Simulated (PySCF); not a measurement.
Match the calculated data to a structure.

All candidates are C6H14S.

* 13C NMR: chemical shifts (computed TMS as zero) by class: 56.0 (1 C), 36.4 (1 C), 30.2 (1 C), 24.1 (1 C), 15.1 (1 C), 14.1 (1 C) ppm [GIAO PBE0/pcSseg-1]
* Dipole: 1.86 D [PBE0/def2-SVPD]
* NMR, other nuclei: isotropic shieldings of nuclei other than C and H, by class: 581 (1 S) ppm [GIAO PBE0/pcSseg-1]
* UV, first state: lowest singlet excitation: 5.70 eV (218 nm, f = 0.005) [TDDFT PBE0/def2-SVPD]
* Rotational structure: rotational constants A, B, C: 2.160, 1.724, 1.239 GHz [GFN2-xTB]
* Polarisability: 94.2 au [PBE0/def2-SVPD]
* 1H NMR: chemical shifts (computed TMS as zero) by class: 2.24 (1 H), 2.19 (1 H), 1.89 (1 H), 1.48 (1 H), 1.20 (3 H), 1.14 (1 H), 1.02 (3 H), 0.78 (3 H) ppm [GIAO PBE0/pcSseg-1]
* UV, strongest line: among the 6 lowest singlet transitions: S2 at 6.09 eV (204 nm, f = 0.030) [TDDFT PBE0/def2-SVPD]

The electronic properties come from PySCF, for the isolated species, density fitting. Levels stand in brackets. Geometry: GFN2-xTB, one conformer, isolated molecule. NMR classes are plain means over equivalent atoms (diastereotopic ones count apart unless rotation or inversion swaps them), as if these changed places fast.

Problem. Which candidate is it?
A. `CCC[C@H](C)CS`
B. `CCC(CC)SC`
C. `CCS[C@H](C)CC`
D. `CC[C@H](S)C(C)C`

Solution. D. It is `CC[C@H](S)C(C)C`. Numbering: `[CH3:1][CH2:2][C@H:3]([SH:4])[CH:5]([CH3:6])[CH3:7]`. Its formula, C6H14S, gives 0 degrees of unsaturation, so no ring and no π bond. 6 carbons fall into 6 classes; from least to most shielded: sp3 carbon bound to sulfur [C3] (56.0 ppm), chain CH2 carbon [C2] (36.4 ppm), sp3 CH carbon [C5] (30.2 ppm), methyl carbon [C7] (24.1 ppm), methyl carbon [C1] (15.1 ppm), methyl carbon [C6] (14.1 ppm). Hydrogen classes from least to most shielded: 1 H on an sp3 carbon bound to sulfur, C3 (2.24 ppm), 1 H on a chain CH2 carbon, C2 (2.19 ppm), 1 H on an sp3 CH carbon, C5 (1.89 ppm), 1 H on a chain CH2 carbon, C2 (1.48 ppm), 3 H on a methyl carbon, C7 (1.20 ppm, a mean of values up to 1.2 ppm apart in this geometry), 1 H on a thiol sulfur, S4 (1.14 ppm), 3 H on a methyl carbon, C1 (1.02 ppm), 3 H on a methyl carbon, C6 (0.78 ppm). The other shieldings belong to: 581 ppm, thiol sulfur [S4]. The optimised geometry has point group C1 and is an asymmetric top.

The others, at the same levels:
- `CCC[C@H](C)CS` fails: its computed 13C shifts are 44.7 (1 C), 40.0 (1 C), 39.9 (1 C), 26.0 (1 C), 22.0 (1 C), 17.1 (1 C) ppm, 1H shifts are 2.91 (1 H), 2.72 (1 H), 1.61 (1 H), 1.58 (1 H), 1.13 (1 H), 1.09 (3 H), 0.98 (1 H), 0.97 (3 H), 0.81 (1 H), 0.47 (1 H) ppm and rotational constant A is 2.765 GHz (against 2.160 GHz).
- `CCS[C@H](C)CC` fails: its computed 13C shifts are 51.6 (1 C), 33.1 (1 C), 32.9 (1 C), 27.6 (1 C), 19.2 (1 C), 15.6 (1 C) ppm, 1H shifts are 2.40 (1 H), 2.39 (1 H), 1.97 (1 H), 1.58 (1 H), 1.42 (3 H), 1.29 (3 H), 1.27 (3 H), 1.12 (1 H) ppm and lowest singlet excitation is 5.29 eV (234 nm, f = 0.001) (against 5.70 eV).
- `CCC(CC)SC` fails: it has 4 carbon classes against 6; its computed 13C shifts are 56.5 (1 C), 29.1 (2 C), 15.1 (2 C), 8.8 (1 C) ppm, 1H shifts are 1.96 (1 H), 1.71 (3 H), 1.43 (2 H), 1.43 (2 H), 1.28 (6 H) ppm and rotational constant A is 2.375 GHz (against 2.160 GHz).

Each candidate is one conformer, not necessarily the lowest. Dipoles, sizes and rotational constants follow the conformer. The torsions of the flexible species, by atom-mapped SMILES:
- `[CH3:1][CH2:2][C@H:3]([SH:4])[CH:5]([CH3:6])[CH3:7]`: C1–C2–C3–S4 -169°, C2–C3–C5–C6 65°, H–S4–C3–C2 -53°
- `[CH3:1][CH2:2][CH2:3][C@H:4]([CH3:5])[CH2:6][SH:7]`: C1–C2–C3–C4 -174°, C2–C3–C4–C5 -69°, C3–C4–C6–S7 -63°, H–S7–C6–C4 -62°
- `[CH3:1][CH2:2][S:3][C@H:4]([CH3:5])[CH2:6][CH3:7]`: C1–C2–S3–C4 -79°, C2–S3–C4–C5 -94°, S3–C4–C6–C7 -67°
- `[CH3:1][CH2:2][CH:3]([CH2:4][CH3:5])[S:6][CH3:7]`: C1–C2–C3–C4 -176°, C2–C3–C4–C5 176°, C2–C3–S6–C7 63°

Wall-clock times with 21 atoms in the input: PBE0/pcSseg-1 NMR shielding (4 runs), 25 to 69 s each; TDDFT PBE0/def2-SVPD (2 runs), 40 to 49 s each. They ran on one thread of various Arm Neoverse and Intel Xeon processors (where recorded). This isn't a like-for-like benchmark. Some hosts were shared, so the times are rough.
